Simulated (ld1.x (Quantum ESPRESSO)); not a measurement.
# Pr (Z = 59): ultrasoft pseudisation with PBE, non-relativistic reference atom.

ld1.x (Quantum ESPRESSO) 7.5 input, shortened:

```
&input
   title='Pr', zed=59., rel=0, dft='PBE', iswitch=3,
   config='[Xe] 4f3 5d0 6s2 6p0'
 /
 &inputp
   pseudotype=3, tm=.true., lloc=-1, rcloc=1.10,
   nlcc=.true., new_core_ps=.true.,
   which_augfun='PSQ', rmatch_augfun_nc=.true.
 /
8
5S  1  0   2.00   0.00  2.05  2.15  0.0
6S  2  0   2.00   0.00  2.05  2.15  0.0
5P  2  1   6.00   0.00  3.05  3.60  0.0
6P  3  1   0.00   0.00  3.05  3.60  0.0
4D  3  2  10.00   0.00  0.95  1.10  0.0
5D  4  2   0.00   0.00  0.95  1.10  0.0
4F  4  3   3.00   0.00  1.05  1.15  0.0
4F  4  3   0.00   2.60  1.05  1.15  0.0
 &test
   configts(1)='4d10 4f3 5s2 5p6 5d0 6s2 6p0'
 /
```

All-electron outer shells of the reference configuration (PBE, non-relativistic, ld1.x):

| shell | level (eV) | outermost node (bohr) | outermost maximum (bohr) |
| --- | --- | --- | --- |
| 4s | -261.44 | 0.34 | 0.60 |
| 4p | -207.64 | 0.33 | 0.62 |
| 4d | -113.12 | 0.30 | 0.64 |
| 5s | -35.20 | 0.77 | 1.43 |
| 5p | -21.10 | 0.81 | 1.56 |
| 4f | -4.01 | – | 0.68 |
| 6s | -3.28 | 1.91 | 4.10 |
| 5d | -2.56 | 0.90 | 2.19 |
| 6p | -1.36 | 2.22 | 5.13 |

Is a potential produced?

No. ld1.x (Quantum ESPRESSO) 7.5 stopped with "compute_chi: n is too large": near the origin the numerical χ = (ε − T − V_loc)φ did not join its small-r series within 0.05 bohr.

Cost: the run behind this lasted 0.1 s of wall time on one thread (processor not recorded).
